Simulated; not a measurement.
The numbers below are computed, except where a source is named.
All-electron atom: Cl2+ in [Ne] 3s2 3p3 (the NIST ground configuration). Level of theory: scalar-relativistic Kohn-Sham, PBE, spin-polarised, spherical densities, finite nucleus; open shells are filled with parallel spins first; Fermi nuclear charge, rms radius 3.3654 fm (a radial shooting solver on a logarithmic mesh with Libxc functionals).

Normalised radial functions P(r) = r R(r), r in bohr:

| r | 2s up | 3p down |
|---|---|---|
| 0.009086 | 0.3018 | 0.0040 |
| 0.01033 | 0.3353 | 0.0051 |
| 0.01164 | 0.3689 | 0.0064 |
| 0.01323 | 0.4071 | 0.0081 |
| 0.01492 | 0.4449 | 0.0101 |
| 0.01696 | 0.4868 | 0.0128 |
| 0.01912 | 0.5270 | 0.0159 |
| 0.02173 | 0.5701 | 0.0201 |
| 0.0245 | 0.6097 | 0.0249 |
| 0.02785 | 0.6495 | 0.0313 |
| 0.03165 | 0.6851 | 0.0391 |
| 0.03569 | 0.7124 | 0.0480 |
| 0.04056 | 0.7324 | 0.0594 |
| 0.04573 | 0.7400 | 0.0723 |
| 0.05197 | 0.7326 | 0.0886 |
| 0.0586 | 0.7080 | 0.1066 |
| 0.0666 | 0.6590 | 0.1289 |
| 0.07509 | 0.5886 | 0.1528 |
| 0.08535 | 0.4845 | 0.1814 |
| 0.097 | 0.3483 | 0.2132 |
| 0.1094 | 0.1912 | 0.2452 |
| 0.1243 | -0.0063 | 0.2808 |
| 0.1402 | -0.2156 | 0.3142 |
| 0.1593 | -0.4575 | 0.3481 |
| 0.1796 | -0.6925 | 0.3759 |
| 0.2041 | -0.9390 | 0.3982 |
| 0.2302 | -1.1521 | 0.4090 |
| 0.2616 | -1.3441 | 0.4059 |
| 0.2973 | -1.4838 | 0.3840 |
| 0.3352 | -1.5558 | 0.3432 |
| 0.381 | -1.5624 | 0.2758 |
| 0.4296 | -1.5023 | 0.1895 |
| 0.4882 | -1.3743 | 0.0740 |
| 0.5505 | -1.2070 | -0.0532 |
| 0.6256 | -0.9971 | -0.2029 |
| 0.7054 | -0.7907 | -0.3488 |
| 0.8017 | -0.5808 | -0.5001 |
| 0.9112 | -0.3990 | -0.6355 |
| 1.027 | -0.2625 | -0.7376 |
| 1.168 | -0.1549 | -0.8105 |
| 1.317 | -0.0868 | -0.8392 |
| 1.496 | -0.0423 | -0.8246 |
| 1.687 | -0.0194 | -0.7718 |
| 1.917 | -0.0074 | -0.6820 |
| 2.162 | -0.0026 | -0.5772 |
| 2.457 | -0.0007 | -0.4561 |
| 2.793 | -0.0002 | -0.3378 |
| 3.149 | 0.0000 | -0.2386 |
| 3.579 | 0.0000 | -0.1521 |
| 4.035 | 0.0000 | -0.0917 |
| 4.586 | 0.0000 | -0.0485 |
| 5.171 | 0.0000 | -0.0241 |
| 5.877 | 0.0000 | -0.0101 |
| 6.626 | 0.0000 | -0.0039 |
| 7.531 | 0.0000 | -0.0012 |

2s up: eigenvalue -280.47 eV, 1 radial node at r = 0.124 bohr, <r> = 0.444 bohr, 90 % of the charge inside 0.694 bohr. 3p down (empty): eigenvalue -29.171 eV, 1 radial node at r = 0.524 bohr, <r> = 1.62 bohr, 90 % of the charge inside 2.50 bohr.

Time and hardware: the calculation behind this needed 0.12 s of wall time on one thread of Arm Neoverse V2. The host was shared with other jobs, which can slow a run.
